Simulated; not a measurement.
Neutral tennessine, 117 electrons, occupied as [Rn] 5f14 6d10 7s2 7p4.5 7d0.5 (fractional occupations, a model configuration). Method: Dirac Kohn-Sham, AM05, spin-unpolarised, spherical densities, point nucleus; open shells fill j = l - 1/2 first; computed with a radial shooting solver on a logarithmic mesh with Libxc functionals.

Normalised radial functions P(r) = r R(r) (large component), r in bohr:

r           6p3/2    6d5/2    7p1/2
0.001078   0.0047   0.0000   0.0276
0.001296   0.0064   0.0000   0.0309
0.001546   0.0087   0.0001   0.0345
0.001858   0.0119   0.0001   0.0389
0.002233   0.0162   0.0002   0.0439
0.002685   0.0220   0.0003   0.0495
0.003227   0.0297   0.0006   0.0559
0.003879   0.0398   0.0010   0.0631
0.004662   0.0528   0.0016   0.0711
0.005604   0.0694   0.0026   0.0796
0.006736   0.0901   0.0042   0.0884
0.008097   0.1151   0.0068   0.0969
0.009733   0.1443   0.0108   0.1042
0.0117     0.1766   0.0170   0.1089
0.01395    0.2080   0.0260   0.1093
0.01677    0.2375   0.0396   0.1031
0.02016    0.2571   0.0590   0.0878
0.02423    0.2582   0.0855   0.0612
0.02912    0.2308   0.1201   0.0224
0.03501    0.1663   0.1617  -0.0265
0.04208    0.0617   0.2068  -0.0795
0.05058   -0.0746   0.2473  -0.1248
0.0608    -0.2174   0.2699  -0.1468
0.07308   -0.3235   0.2572  -0.1295
0.08784   -0.3411   0.1928  -0.0651
0.1056    -0.2321   0.0700   0.0364
0.1269    -0.0034  -0.0960   0.1411
0.1513     0.2590  -0.2546   0.1972
0.1819     0.4512  -0.3550   0.1654
0.2187     0.4287  -0.3236   0.0341
0.2628     0.1482  -0.1363  -0.1430
0.3159    -0.2791   0.1548  -0.2642
0.3798    -0.6136   0.4235  -0.2361
0.4565    -0.6231   0.5233  -0.0448
0.5487    -0.2451   0.3712   0.2152
0.6595     0.3570   0.0031   0.3906
0.7928     0.9010  -0.4442   0.3647
0.9529     1.1651  -0.8086   0.1273
1.145      1.1027  -0.9824  -0.2257
1.377      0.8269  -0.9506  -0.5555
1.642      0.5167  -0.7836  -0.7499
1.973      0.2586  -0.5527  -0.7909
2.372      0.1043  -0.3376  -0.6941
2.851      0.0332  -0.1779  -0.5222
3.427      0.0081  -0.0797  -0.3390
4.12       0.0014  -0.0297  -0.1886
4.952      0.0002  -0.0089  -0.0885
5.952      0.0000  -0.0021  -0.0343
7.155      0.0000  -0.0004  -0.0106
8.6        0.0000  0.0000  -0.0025
10.34      0.0000  0.0000  -0.0004
12.43      0.0000  0.0000  -0.0001
14.82      0.0000  0.0000  0.0000
17.81      0.0000  0.0000  0.0000
21.41      0.0000  0.0000  0.0000
25.73      0.0000  0.0000  0.0000
30.93      0.0000  0.0000  0.0000
37.18      0.0000   0.0000  0.0000
44.69      0.0000   0.0000  0.0000

6p3/2: eigenvalue -90.580 eV, 4 radial nodes at r = 0.0459, 0.127, 0.281, 0.593 bohr, <r> = 1.08 bohr, 90 % of the charge inside 1.53 bohr. 6d5/2: eigenvalue -29.551 eV, 3 radial nodes at r = 0.115, 0.288, 0.660 bohr, <r> = 1.40 bohr, 90 % of the charge inside 2.05 bohr. 7p1/2: eigenvalue -14.504 eV, 5 radial nodes at r = 0.0318, 0.0993, 0.227, 0.471, 1.02 bohr, <r> = 2.19 bohr, 90 % of the charge inside 3.19 bohr.

Empty levels of this run are not shown, since the potential may be unsettled where no density lies.

Cost: the calculation behind this took 0.71 s on one thread of Arm Neoverse N1. The host was shared with other jobs.
